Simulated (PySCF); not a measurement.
Field gradients from PBE0/pcSseg-1 densities (PySCF, non-relativistic) at GFN2-xTB geometries, isolated species, one conformer each; χzz is the principal value of largest magnitude, with Q(14N) = 0.02044 b, Q(17O) = −0.0256 b, Q(35Cl) = −0.0817 b. Where η is near 1, a small change in the tensor can flip the sign of χzz. GFN2-xTB bond lengths can be off by several hundredths of an ångström, more for odd bonds, and the gradients follow them. The basis is small and wasn't made for field gradients, so the couplings can be 20 % off.

Task: Rank these 14N sites by the size of the quadrupole coupling, smallest first.
A. N5 (pyridine-type nitrogen) in `[CH2:1]=[CH:2][c:3]1[nH:4][n:5][c:6]([S:7][SiH3:8])[c:9]1[SH:10]`
B. N6 (pyridine-type nitrogen) in `[CH3:1][CH:2]([CH3:3])[c:4]1[cH:5][n:6][n:7][c:8]([F:9])[cH:10]1`
C. N3 (hydrazine nitrogen) in `[CH3:1][NH:2][NH:3][c:4]1[cH:5][cH:6][c:7]([F:8])[cH:9][cH:10]1`
D. The pyridine-type nitrogen of `Clc1ccc2cnccc2c1`
E. The nitrile nitrogen of `C=C1C[C@@]1(C#N)CF`

Result: A (4.312 MHz), E (4.597 MHz), D (5.494 MHz), B (6.471 MHz), C (6.817 MHz).

Task: Rank these 17O sites by the size of the quadrupole coupling, smallest first.
A. O9 (ester single-bonded oxygen) in `[O:1]=[C:2]1[CH2:3][C@@H:4]([Cl:5])[CH2:6][C@@H:7]([F:8])[O:9]1`
B. The aldehyde oxygen of `C#Cc1cpcnc1C=O`
C. The carbonyl oxygen of `CC1(C)C[C@]1(F)C(=O)Cl`
D. O3 (ketone oxygen) in `[CH3:1][C:2](=[O:3])/[CH:4]=[C:5](\[Cl:6])[O:7][CH2:8][F:9]`

Result: C (9.353 MHz), A (10.31 MHz), D (11.91 MHz), B (12.48 MHz).

Task: These 35Cl couplings (χzz in MHz, η) are listed in rising order: (-79.62, 0.10); (-76.49, 0.02); (-65.36, 0.34). Assign them to: the alkyl chlorine of `C=C[C@@H](Cl)[C@@](C)(F)C=O`; the vinyl chlorine of `CC(C)/C=C(/Cl)C(=O)F`; the chlorine bonded to C of `CC1(C)C[C@]1(F)C(=O)Cl`.

Result: -79.62 MHz, η 0.10: the vinyl chlorine of `CC(C)/C=C(/Cl)C(=O)F`; -76.49 MHz, η 0.02: the alkyl chlorine of `C=C[C@@H](Cl)[C@@](C)(F)C=O`; -65.36 MHz, η 0.34: the chlorine bonded to C of `CC1(C)C[C@]1(F)C(=O)Cl`.

All sites together:

```
nucleus                                                                                                site  Vzz (au)     η  χzz (MHz)
    14N          N3 (hydrazine nitrogen) in [CH3:1][NH:2][NH:3][c:4]1[cH:5][cH:6][c:7]([F:8])[cH:9][cH:10]1    -1.419  0.35     -6.817
    14N                                                      the pyridine-type nitrogen of Clc1ccc2cnccc2c1    -1.144  0.37     -5.494
    14N     N5 (pyridine-type nitrogen) in [CH2:1]=[CH:2][c:3]1[nH:4][n:5][c:6]([S:7][SiH3:8])[c:9]1[SH:10]    -0.898  0.92     -4.312
    14N     N6 (pyridine-type nitrogen) in [CH3:1][CH:2]([CH3:3])[c:4]1[cH:5][n:6][n:7][c:8]([F:9])[cH:10]1    -1.347  0.15     -6.471
    14N                                                          the nitrile nitrogen of C=C1C[C@@]1(C#N)CF    -0.957  0.18     -4.597
    17O                                                       the carbonyl oxygen of CC1(C)C[C@]1(F)C(=O)Cl    -1.555  0.30      9.353
    17O                   O3 (ketone oxygen) in [CH3:1][C:2](=[O:3])/[CH:4]=[C:5](\[Cl:6])[O:7][CH2:8][F:9]    -1.979  0.39      11.91
    17O  O9 (ester single-bonded oxygen) in [O:1]=[C:2]1[CH2:3][C@@H:4]([Cl:5])[CH2:6][C@@H:7]([F:8])[O:9]1     1.714  0.39     -10.31
    17O                                                               the aldehyde oxygen of C#Cc1cpcnc1C=O    -2.075  0.58      12.48
   35Cl                                                   the alkyl chlorine of C=C[C@@H](Cl)[C@@](C)(F)C=O     3.985  0.02     -76.49
   35Cl                                                          the vinyl chlorine of CC(C)/C=C(/Cl)C(=O)F     4.147  0.10     -79.62
   35Cl                                                  the chlorine bonded to C of CC1(C)C[C@]1(F)C(=O)Cl     3.405  0.34     -65.36
```

Time and hardware: 11 timed runs behind this (PBE0/pcSseg-1 NMR shielding; inputs of 14 to 19 atoms) took 29 s to 1.7 min of wall time each (median 41 s), on one thread of various AMD EPYC and Arm Neoverse processors (where recorded). Some hosts were shared, so the times are rough.
